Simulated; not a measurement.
Consider the substitution at a C–N bond: `CC(N)[SiH2]N` + H–F → `CC(F)[SiH2]N` + NH₃.

Isolated molecules relaxed with PBE0-D4/def2-TZVP; ΔE leaves out vibrations. CCSD(T)/CBS adds triple-zeta CCSD(T) − MP2 to the extrapolated MP2 energy (def2 sets, frozen cores). This one scheme is used for every species. Functionals use def2-TZVPP. Each species was taken in one conformer, which may not be the lowest.

`CC(N)[SiH2]N`:

Cartesian coordinates in Å:
```
C 0.151 1.561 -1.113
C -0.386 0.254 -0.559
N 0.219 -0.875 -1.268
Si 0.082 0.031 1.256
N -0.087 -1.627 1.705
H 1.241 1.598 -1.033
H -0.110 1.677 -2.171
H -0.262 2.421 -0.578
H -1.486 0.270 -0.641
H 0.075 -0.790 -2.269
H -0.213 -1.743 -0.973
H -0.834 0.807 2.139
H 1.474 0.544 1.424
H -0.521 -1.854 2.584
H 0.658 -2.274 1.498
```

H–F:

Z-matrix (Å, degrees):
```
F
H 1 0.920
```

`CC(F)[SiH2]N`:

```xyz
13

C    -0.612    0.799   -1.363
C    -0.663   -0.528   -0.647
F    -0.506   -1.561   -1.586
Si    0.685   -0.755    0.672
N     0.570    0.475    1.867
H     0.361    0.954   -1.838
H    -0.784    1.611   -0.651
H    -1.383    0.855   -2.135
H    -1.652   -0.666   -0.193
H     0.489   -2.055    1.363
H     1.985   -0.751   -0.057
H     0.551    0.231    2.842
H     0.959    1.392    1.726
```

NH₃:

Z-matrix (Å, degrees):
```
N
H 1 1.013
H 1 1.013 2 107.1
H 1 1.013 2 107.1 3 -114.5
```

CCSD(T)/CBS gives +3.8 kcal/mol.

**Question.** Another level gave +0.2 kcal/mol. Which?
A. r2SCAN/def2-TZVPP
B. PBE0/def2-TZVPP
C. SCS-MP2/def2-TZVPP
D. MP2/def2-TZVPP

**Answer.** A. r2SCAN 0.2, SCS-MP2/def2-TZVPP 3.7, MP2/def2-TZVPP 5.7, PBE0 1.6 kcal/mol.

Largest T1 diagnostic among the species: 0.011.

From PBE to PBE0 (25 % exact exchange), in def2-TZVPP and without D4, ΔE moves by +1.2 kcal/mol. The D4 term adds +2.0 kcal/mol with B3LYP and +1.1 kcal/mol with PBE0; it sums over pairs of atoms, weighted by their polarisabilities, and B3LYP, whose exchange is more repulsive, gets the larger term.

B3LYP here is the variant with VWN-RPA as its local correlation; programs differ in this.

CCSD(T)/CBS has its own doubt, a few kJ/mol and more with outer-core shells, so smaller differences from it don't rank the levels.

Wall-clock times of runs on species here (2 to 15 atoms): PBE0-D4/def2-TZVPP single point (4 runs), 0.15 to 3.5 s each on 2 to 4 threads; PBE0-D4/def2-TZVP vibrational analysis (2 runs), 1.2 to 7.5 s each on 2 threads; PBE0-D4/def2-TZVP relaxation (4 runs), 0.76 to 52 s each on 2 to 4 threads; CCSD(T)/def2-TZVPP single point (4 runs), 0.25 s to 12 min each on 2 to 4 threads. They ran on various AMD EPYC and Arm Neoverse processors (where recorded). Some hosts were shared with other jobs. The program was a development build.
